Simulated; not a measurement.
BH₄OSbTe. Charge 0, multiplicity 1. Sb, Te: def2 effective core potential. The bonds changed during the relaxation, so this is another structure than the one it started from.

```json
{"atom": "B1", "x (Å)": "0.831", "y (Å)": "0.386", "z (Å)": "-0.786"}
{"atom": "Sb2", "x (Å)": "-0.730", "y (Å)": "0.915", "z (Å)": "0.710"}
{"atom": "O3", "x (Å)": "-2.244", "y (Å)": "0.080", "z (Å)": "-0.235"}
{"atom": "Te4", "x (Å)": "0.875", "y (Å)": "-1.435", "z (Å)": "0.689"}
{"atom": "H5", "x (Å)": "1.864", "y (Å)": "0.981", "z (Å)": "-0.704"}
{"atom": "H6", "x (Å)": "0.423", "y (Å)": "-0.049", "z (Å)": "-1.821"}
{"atom": "H7", "x (Å)": "-2.973", "y (Å)": "-0.083", "z (Å)": "0.369"}
{"atom": "H8", "x (Å)": "1.953", "y (Å)": "-0.795", "z (Å)": "1.778"}
```

(1) List the harmonic frequencies (cm⁻¹, unscaled) at PBE0-D4/def2-TZVP. (An estimate is asked.)

(2) Is this a minimum?

(3) Give the ideal-gas thermochemistry at 298.15 K and 1 bar (rigid rotor, harmonic oscillator; point group C1, symmetry number 1).

Answers

(1) The program gave: 105, 165, 176, 315, 355, 376, 498, 513, 586, 610, 761, 825, 923, 1081, 2145, 2568, 2679, 3875.

(2) Yes, all 18 modes are real.

(3) Zero-point energy 111.0 kJ/mol; H(298) − E = 131.5 kJ/mol; entropy 361.4 J/(mol·K), of which translation 179.1, rotation 121.3, vibration 61.0; G(298) − E = 23.7 kJ/mol.

Wall times of runs on this molecule (8 atoms): PBE0-D4/def2-TZVP relaxation, 40 s; PBE0-D4/def2-TZVP vibrational analysis, 2.1 min. They ran on 4 threads of Arm Neoverse V1. The hosts were shared, and the program was a development build.
